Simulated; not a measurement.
Consider the formal exchange of groups at the Al–Br bond: `[OH][Al]([Cl])[Br]` + propane → `C[CH2][Al]([OH])[Cl]` + `CBr`.

Computed with an electronic-structure code on PBE0-D4/def2-TZVP structures; ΔE is electronic, products minus reactants. CCSD(T)/CBS adds triple-zeta CCSD(T) − MP2 to the extrapolated MP2 energy (def2 sets, frozen cores). DFT in def2-TZVPP. For Br outer-core shells are correlated without core-valence functions, which leaves a few kJ/mol of doubt a bond. Scalar relativity is left out up to krypton. One conformer a species, not always the lowest.

```tsv
level	ΔE (kJ/mol)
r2SCAN0	183.3
CCSD(T)/def2-TZVPP	176.7
```

Question: What does CCSD(T)/CBS give? (Best estimate.)

Answer: Computed: +179.6 kJ/mol. The listed levels differ from it by 3.7, -2.9 kJ/mol.

Largest T1 diagnostic among the species: 0.010.

At CCSD(T), def2-SVP lies +14.7 kJ/mol from the extrapolated value and def2-TZVPP −2.9 kJ/mol. Leaving LDA and LC-ωPBE aside and taking each functional with its dispersion term where it has one, the values, not all of them listed here, spread over 20.2 kJ/mol, from BLYP-D4 to r2SCAN0-D4. LDA lies +5.6 kJ/mol from PBE without D4.

CCSD(T)/CBS has its own doubt, a few kJ/mol and more with outer-core shells, so smaller differences from it don't rank the levels.

Wall times of runs on species here (5 to 11 atoms): BLYP-D4/def2-TZVPP single point (4 runs), 1.4 to 3.7 s each; PBE0-D4/def2-TZVP vibrational analysis (4 runs), 26 s to 2.7 min each. They ran on 2 to 4 threads of Arm Neoverse V2 (where recorded). Some hosts were shared with other jobs. The program was a development build.
